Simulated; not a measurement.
A structure relaxed at PBE-D4/def2-SVP, charge 0, singlet:

Cartesian coordinates in Å:
```
La 0.2838 -0.3405 0.6291
N -0.0815 1.8605 1.2869
C 1.0535 2.7550 1.2479
C -1.2878 2.5405 1.6970
H 0.9261 3.6058 0.5277
H 1.9804 2.2164 0.9342
H 1.2820 3.2229 2.2422
H -2.1547 1.8436 1.7130
H -1.2092 2.9894 2.7225
H -1.5665 3.3849 1.0134
N -1.6556 -1.5390 0.1690
C -2.8502 -1.1511 0.8845
C -1.9115 -2.6054 -0.7717
H -3.6679 -0.7736 0.2155
H -2.6367 -0.3275 1.6089
H -3.2992 -1.9880 1.4825
H -0.9856 -2.8869 -1.3204
H -2.2963 -3.5377 -0.2800
H -2.6734 -2.3299 -1.5474
N 1.9581 -0.5907 -0.9663
C 2.9661 0.3340 -1.4295
C 2.0050 -1.8444 -1.6838
H 4.0107 -0.0546 -1.2988
H 2.9077 1.2988 -0.8790
H 2.8644 0.5788 -2.5191
H 1.2190 -2.5478 -1.3167
H 1.8345 -1.7328 -2.7868
H 2.9847 -2.3809 -1.5747
```

(1) Give its formula, name or SMILES and point group.

(2) Summarise the bond lengths by kind (pairs closer than 1.2 times the sum of covalent radii, bridged metal pairs left out).

## Answers

(1) La(NMe2)3 (C₆H₁₈LaN₃). Point group C3 (tolerance 0.1 Å).

(2) 6 × C–N 1.44 to 1.45 Å; 3 × C–La 3.25 Å; 3 × La–N 2.33 Å; 18 × C–H 1.11 to 1.12 Å. The metal has 3 neighbours: N 2.33 Å, N 2.33 Å, N 2.33 Å.

In the def2 sets La takes a core potential; there is no spin–orbit coupling. The relaxation made no stability test and no search for a lower SCF solution.

Run time: the PBE-D4/def2-SVP relaxation behind this (28 atoms in its input) took 30 s of wall time on one NVIDIA H100 GPU, with 2 threads of AMD EPYC 7R13. Launch command: `dft run in.yaml --threads 2 --pin off --events-out ev --progress --plain --max-ram 22528MiB --backend cuda --devices 0, --max-vram 18GiB`. The host and GPU were shared, and the program was a development build.
